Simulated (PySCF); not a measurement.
Species: Au(SPMe3)(CF3), C4H9AuF3PS (singlet state).
Cartesian coordinates in Å at the PBE0-D3(BJ)/def2-SVP level; atoms count from 1:
```
atom  x, y, z in Å
Au1    1.3594   -0.8453   -1.7107
S2     1.7010   -1.0683    0.6721
P3     0.0460   -0.0360    1.1418
C4    -1.4798   -0.8042    0.5411
C5    -0.0971    0.0654    2.9445
C6     0.0490    1.6677    0.5300
H7    -2.3598   -0.2342    0.8754
H8    -1.5269   -1.8339    0.9219
H9    -1.4415   -0.8373   -0.5572
H10   -0.9999    0.6233    3.2334
H11   -0.1402   -0.9526    3.3564
H12    0.7951    0.5688    3.3431
H13    0.0922    1.6433   -0.5688
H14    0.9490    2.1745    0.9049
H15   -0.8533    2.2009    0.8649
C16    1.0313   -0.6298   -3.7110
F17   -0.2176   -1.0002   -4.0827
F18    1.8664   -1.3574   -4.4782
F19    1.1641    0.6488   -4.1365
```

Method used: PySCF 2.14.0, PBE0-D3(BJ)/def2-SVP geometry optimisation, gas phase, def2 core potentials past Kr.

Take the most abundant isotopes and a rigid rotor. 

(1) What are A, B and C (cm⁻¹)?

(2) What kind of rotor is it?

(3) Is it planar, by Δ = Ic − Ia − Ib?

(4) Give the other two planar moments, Paa and Pbb, and the rms extents of the mass along the axes.

(5) Where do the levels up to J = 4 lie, in cm⁻¹?

(6) Predict some low-J microwave lines.

Results:

(1) Ia = 346.35, Ib = 1464.23, Ic = 1578.77 u·Å²; 505379 MHz·u·Å²/I gives 1459, 345.2 and 320.1 MHz, that is A = 0.04867, B = 0.01151, C = 0.01068 cm⁻¹.

(2) A near-prolate asymmetric top: κ = (2 × 345.2 − 1459 − 320.1)/(1459 − 320.1) = -0.96.

(3) Not planar: Δ = Ic − Ia − Ib = -231.81 u·Å². For a rigid frame Δ = −2 Σ m c², so Σ m c² = 115.90 u·Å² lies off the ab plane: 21.21 from hydrogen and 94.69 from heavier atoms. The atom farthest from that plane is 2.36 Å away.

(4) Paa = Σ m a² = (Ib + Ic − Ia)/2 = 1348.33 and Pbb = Σ m b² = (Ia + Ic − Ib)/2 = 230.44 u·Å². With the mass M = 373.98 u, the rms extents √(P/M) along a, b and c are 1.90, 0.78, 0.56 Å.

(5) Above 0(0,0):
J = 1: 1(0,1) 0.0222, 1(1,1) 0.0594, 1(1,0) 0.0602
J = 2: 2(0,2) 0.0666, 2(1,2) 0.1029, 2(1,1) 0.1054, 2(2,1) 0.2169, 2(2,0) 0.2169
J = 3: 3(0,3) 0.1331, 3(1,3) 0.1682, 3(1,2) 0.1732, 3(2,2) 0.2835, 3(2,1) 0.2835, 3(3,1) 0.4713, 3(3,0) 0.4713
J = 4: 4(0,4) 0.2217, 4(1,4) 0.2553, 4(1,3) 0.2636, 4(2,3) 0.3722, 4(2,2) 0.3724, 4(3,2) 0.5601, 4(3,1) 0.5601, 4(4,1) 0.8232, 4(4,0) 0.8232
The levels of one J sum to (2J + 1)J(J + 1)(A + B + C)/3.

(6) The dipole components are |μa| = 10.06 D, |μb| = 2.85 D, |μc| = 0.01 D. The squared components, which scale the intensities, stand as 1.00 : 0.08 : 0.00 (a : b : c). Some of the stronger lines:

```json
{"type": "a", "branch": "R", "J(Ka,Kc)": "1(0,1) ← 0(0,0)", "MHz": "665", "lower level (cm⁻¹)": "0.000"}
{"type": "b", "branch": "Q", "J(Ka,Kc)": "1(1,0) ← 1(0,1)", "MHz": "1139", "lower level (cm⁻¹)": "0.022"}
{"type": "b", "branch": "Q", "J(Ka,Kc)": "2(1,1) ← 2(0,2)", "MHz": "1165", "lower level (cm⁻¹)": "0.067"}
{"type": "a", "branch": "R", "J(Ka,Kc)": "2(1,2) ← 1(1,1)", "MHz": "1305", "lower level (cm⁻¹)": "0.059"}
{"type": "a", "branch": "R", "J(Ka,Kc)": "2(0,2) ← 1(0,1)", "MHz": "1330", "lower level (cm⁻¹)": "0.022"}
{"type": "a", "branch": "R", "J(Ka,Kc)": "2(1,1) ← 1(1,0)", "MHz": "1356", "lower level (cm⁻¹)": "0.060"}
{"type": "b", "branch": "R", "J(Ka,Kc)": "1(1,1) ← 0(0,0)", "MHz": "1779", "lower level (cm⁻¹)": "0.000"}
{"type": "b", "branch": "R", "J(Ka,Kc)": "2(1,2) ← 1(0,1)", "MHz": "2419", "lower level (cm⁻¹)": "0.022"}
{"type": "b", "branch": "Q", "J(Ka,Kc)": "2(2,0) ← 2(1,1)", "MHz": "3342", "lower level (cm⁻¹)": "0.105"}
{"type": "b", "branch": "Q", "J(Ka,Kc)": "2(2,1) ← 2(1,2)", "MHz": "3417", "lower level (cm⁻¹)": "0.103"}
{"type": "b", "branch": "R", "J(Ka,Kc)": "2(2,1) ← 1(1,0)", "MHz": "4698", "lower level (cm⁻¹)": "0.060"}
{"type": "b", "branch": "R", "J(Ka,Kc)": "2(2,0) ← 1(1,1)", "MHz": "4723", "lower level (cm⁻¹)": "0.059"}
```

PBE0-D3(BJ)/def2-SVP frequencies: not computed here. No vibrational averaging or centrifugal distortion is included, and the geometry carries the error of its method. A rigid rotor knows nothing of internal rotation, which can split or shift real lines.

Time and hardware: the PBE0-D3(BJ)/def2-SVP geometry optimisation behind this (19 atoms in its input) needed 7.4 min on one thread of Arm Neoverse V1, with a peak memory of 1.1 GiB. The host was shared with other jobs.
